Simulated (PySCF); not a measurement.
C5H5, charge +1, singlet, geometry from GFN2-xTB (a state made from the parent by changing its charge); LC-WPBE/6-31G, TDA run with PySCF.

PySCF was given this input:
```python
from pyscf import gto, scf, dft, tdscf

mol = gto.Mole()
mol.atom = '''
    C    -0.53056074   -0.86451378    0.14271361
    C     0.60850734   -1.17908760   -0.35045678
    C     1.06006751    0.25673200   -0.26805302
    C     0.08157245    1.12180906    0.08957584
    C    -1.19982402    0.37426558    0.35742304
    H     1.18532728   -2.03433738   -0.63089621
    H     2.10175127    0.46700182   -0.45165574
    H     0.18296183    2.18150806    0.24696645
    H    -2.00316429    0.57811444   -0.35639458
    H    -1.58545116    0.55248159    1.36476393
'''
mol.basis = '6-31g'
mol.charge = 1
mol.verbose = 4
mol.build()

mf = dft.RKS(mol)
mf.xc = 'lc_wpbe'
mf.kernel()
td = mf.TDA()
td.nstates = 5
td.kernel()
td.analyze()
```

It wrote (shortened):

```
PySCF version 2.14.0

[INPUT] verbose = 4
[INPUT] num. atoms = 10
[INPUT] num. electrons = 34
[INPUT] charge = 1
[INPUT] spin (= nelec alpha-beta = 2S) = 0
[INPUT] symmetry False subgroup None
[INPUT] Mole.unit = angstrom
[INPUT] Symbol           X                Y                Z      unit          X                Y                Z       unit  Magmom
[INPUT]  1 C     -0.530560740000  -0.864513780000   0.142713610000 AA   -1.002614491047  -1.633694275112   0.269689637148 Bohr   0.0
[INPUT]  2 C      0.608507340000  -1.179087600000  -0.350456780000 AA    1.149912217388  -2.228152640871  -0.662267332697 Bohr   0.0
[INPUT]  3 C      1.060067510000   0.256732000000  -0.268053020000 AA    2.003237267450   0.485153167412  -0.506546794663 Bohr   0.0
[INPUT]  4 C      0.081572450000   1.121809060000   0.089575840000 AA    0.154149589810   2.119911887456   0.169273804978 Bohr   0.0
[INPUT]  5 C     -1.199824020000   0.374265580000   0.357423040000 AA   -2.267338795475   0.707259444051   0.675431656209 Bohr   0.0
[INPUT]  6 H      1.185327280000  -2.034337380000  -0.630896210000 AA    2.239943927176  -3.844340493165  -1.192221049926 Bohr   0.0
[INPUT]  7 H      2.101751270000   0.467001820000  -0.451655740000 AA    3.971734282257   0.882505539473  -0.853505651188 Bohr   0.0
[INPUT]  8 H      0.182961830000   2.181508060000   0.246966450000 AA    0.345747749949   4.122452771931   0.466698952456 Bohr   0.0
[INPUT]  9 H     -2.003164290000   0.578114440000  -0.356394580000 AA   -3.785431890609   1.092477960256  -0.673488148479 Bohr   0.0
[INPUT] 10 H     -1.585451160000   0.552481590000   1.364763930000 AA   -2.996068476274   1.044038893964   2.579030052385 Bohr   0.0

nuclear repulsion = 150.614625191752
number of shells = 35
number of NR pGTOs = 130
number of NR cGTOs = 55
basis = 6-31g
ecp = {}

******** <class 'pyscf.dft.rks.RKS'> ********
method = RKS
initial guess = minao
damping factor = 0
level_shift factor = 0
DIIS = <class 'pyscf.scf.diis.CDIIS'>
diis_start_cycle = 1
diis_space = 8
diis_damp = 0
SCF conv_tol = 1e-09
SCF conv_tol_grad = None
SCF max_cycles = 50
direct_scf = True
direct_scf_tol = 1e-13
XC library pyscf.dft.libxc version 7.1.2
    S. Lehtola, C. Steigemann, M. J. T. Oliveira, and M. A. L. Marques,  SoftwareX 7, 1–5 (2018)
XC functionals = lc_wpbe
    O. A. Vydrov and G. E. Scuseria,  J. Chem. Phys. 125, 234109 (2006)
radial grids:
    Treutler-Ahlrichs [JCP 102, 346 (1995); DOI:10.1063/1.469408] (M4) radial grids

becke partition: Becke, JCP 88, 2547 (1988); DOI:10.1063/1.454033
pruning grids: <function nwchem_prune>
grids dens level: 3
symmetrized grids: False
atomic radii adjust function: <function treutler_atomic_radii_adjust>
small_rho_cutoff = 0
Set gradient conv threshold to 3.16228e-05
Initial guess from minao.
tot grids = 119632
init E= -194.497590683505
  HOMO = -0.238082741008729  LUMO = -0.11979125907223  gap/eV = 3.21888
cycle= 1 E= -192.821926355103  delta_E= 1.68  |g|= 0.419  |ddm|= 2.99
  HOMO = -0.621302822161387  LUMO = -0.370984557361426  gap/eV = 6.81151
cycle= 2 E= -192.85971226475  delta_E= -0.0378  |g|= 0.324  |ddm|= 0.919
  HOMO = -0.594488571849571  LUMO = -0.271805604409324  gap/eV = 8.78065
cycle= 3 E= -192.885638782771  delta_E= -0.0259  |g|= 0.0729  |ddm|= 0.34
  HOMO = -0.580866243463714  LUMO = -0.263991064926394  gap/eV = 8.62261
cycle= 4 E= -192.887171006157  delta_E= -0.00153  |g|= 0.0292  |ddm|= 0.102
  HOMO = -0.583289972489557  LUMO = -0.264757263987845  gap/eV = 8.66772
cycle= 5 E= -192.887465132194  delta_E= -0.000294  |g|= 0.011  |ddm|= 0.0432
  HOMO = -0.584102822153317  LUMO = -0.264700087678637  gap/eV = 8.69139
cycle= 6 E= -192.887508563503  delta_E= -4.34e-05  |g|= 0.00358  |ddm|= 0.0122
  HOMO = -0.583889709398613  LUMO = -0.264158151842473  gap/eV = 8.70034
cycle= 7 E= -192.887524649731  delta_E= -1.61e-05  |g|= 0.00103  |ddm|= 0.0113
  HOMO = -0.583833580711144  LUMO = -0.264023593181623  gap/eV = 8.70247
cycle= 8 E= -192.887525772222  delta_E= -1.12e-06  |g|= 0.000361  |ddm|= 0.00302
  HOMO = -0.583897337699962  LUMO = -0.264009393468131  gap/eV = 8.70459
cycle= 9 E= -192.887525862066  delta_E= -8.98e-08  |g|= 0.000117  |ddm|= 0.000754
  HOMO = -0.583889044959848  LUMO = -0.264001149208481  gap/eV = 8.70459
cycle= 10 E= -192.88752589395  delta_E= -3.19e-08  |g|= 5.66e-05  |ddm|= 0.00045
  HOMO = -0.583891140714963  LUMO = -0.263999932386626  gap/eV = 8.70468
cycle= 11 E= -192.887525905018  delta_E= -1.11e-08  |g|= 2.89e-05  |ddm|= 0.000313
  HOMO = -0.583890348750125  LUMO = -0.263998967059142  gap/eV = 8.70469
cycle= 12 E= -192.887525907507  delta_E= -2.49e-09  |g|= 1.81e-05  |ddm|= 0.000144
  HOMO = -0.58389092601698  LUMO = -0.263999914188275  gap/eV = 8.70468
cycle= 13 E= -192.887525908593  delta_E= -1.09e-09  |g|= 8.11e-06  |ddm|= 0.000125
  HOMO = -0.58389154971178  LUMO = -0.263998868306052  gap/eV = 8.70472
cycle= 14 E= -192.887525908732  delta_E= -1.39e-10  |g|= 4.6e-06  |ddm|= 4.41e-05
  HOMO = -0.583891469544318  LUMO = -0.263999564660997  gap/eV = 8.70470
Extra cycle  E= -192.887525908747  delta_E= -1.58e-11  |g|= 4.66e-06  |ddm|= 1.06e-05
converged SCF energy = -192.887525908747

******** <class 'pyscf.tdscf.rks.TDA'> for <class 'pyscf.dft.rks.RKS'> ********
nstates = 5 singlet
deg_eia_thresh = 1.000e-03
wfnsym = None
conv_tol = 1e-05
eigh lindep = 1e-12
eigh level_shift = 0
eigh max_cycle = 100

Excitation energies (eV)
[1.97864895 4.46700122 5.41363929 5.9526763  7.2909416 ]

** Singlet excitation energies and oscillator strengths **
Excited State   1:      1.97865 eV    626.61 nm  f=0.0047
      16 -> 18       -0.17829
      17 -> 18        0.67364
Excited State   2:      4.46700 eV    277.56 nm  f=0.0091
      16 -> 18        0.67794
      17 -> 18        0.18082
Excited State   3:      5.41364 eV    229.02 nm  f=0.0086
      15 -> 18       -0.51077
      17 -> 19       -0.46083
Excited State   4:      5.95268 eV    208.28 nm  f=0.0201
      15 -> 18       -0.43079
      17 -> 19        0.48173
      17 -> 20        0.18633
Excited State   5:      7.29094 eV    170.05 nm  f=0.0100
      13 -> 18       -0.11836
      14 -> 18        0.66824
      16 -> 19       -0.10660

** Transition electric dipole moments (AU) **
state          X           Y           Z        Dip. S.      Osc.
  1        -0.1330     -0.2634      0.1016      0.0974      0.0047
  2        -0.1027     -0.1991     -0.1805      0.0827      0.0091
  3        -0.0479     -0.2374      0.0785      0.0648      0.0086
  4        -0.1165      0.3501     -0.0411      0.1379      0.0201
  5         0.2070     -0.0867     -0.0750      0.0560      0.0100

** Transition velocity dipole moments (imaginary part, AU) **
state          X           Y           Z        Dip. S.      Osc.
  1         0.0218      0.0172      0.0029      0.0008      0.0071
  2         0.0215      0.0113      0.0334      0.0017      0.0069
  3         0.0322      0.0227     -0.0067      0.0016      0.0053
  4        -0.0222     -0.0479     -0.0115      0.0029      0.0089
  5         0.0110      0.0052     -0.0093      0.0002      0.0006

** Transition magnetic dipole moments (imaginary part, AU) **
state          X           Y           Z
  1        -0.2725      0.2256      0.0619
  2         0.4456     -0.3199      0.0829
  3         0.5709     -0.2535      1.4672
  4        -0.0499      0.0834      0.5878
  5         0.1738      0.0438      0.3672
```
